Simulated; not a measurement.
Values are calculated unless marked as measured or tabulated.
Valence configurations of Bh2+ (all share [Rn]). Code: a radial shooting solver on a logarithmic mesh with Libxc functionals. Model: Dirac Kohn-Sham, PBE, spin-unpolarised, spherical densities, point nucleus; open shells fill j = l - 1/2 first. Energies are relative to 5f14 6d4 7s1; eigenvalues in eV.

valence               E (eV)  e(5f5/2)  e(5f7/2)  e(6d3/2)  e(6d5/2)  e(7p1/2)
5f14 6d4 7s1           0.000   -55.507   -51.427   -22.184         -         -
5f13 6d4 7s2          32.104   -63.641   -59.429   -25.094         -         -
5f14 6d3.5 7s1 7p0.5   3.227   -57.183   -53.099   -23.336         -   -16.620
5f14 6d2.5 7s1 7p1.5  10.476   -60.578   -56.487   -25.637         -   -17.850
5f13.5 6d2.5 7s1 7p2  30.742   -65.243   -61.084   -27.551         -   -18.647
5f12 6d6 7s1          71.726   -67.956   -63.620   -25.409   -23.034         -
5f13 6d4 7s1 7p1      39.137   -64.722   -60.508   -25.955         -   -17.619
5f14 6d4 7p1           6.583   -56.604   -52.522   -23.051         -   -16.548
5f14 6d3.5 7p1.5       9.965   -58.267   -54.182   -24.185         -   -17.160
5f14 6d4.5 7p0.5       4.421   -55.181   -51.102   -22.041   -20.117   -15.986

NIST lists [Rn] 5f14 6d4 7s1 as the ground configuration; this level of theory agrees among the configurations tried. The energies are those of spherical spin-averaged densities, not of single terms.

Time and hardware: 10 timed runs behind this took 0.22 to 0.33 s of wall time each (median 0.24 s), on one thread (processor not recorded).
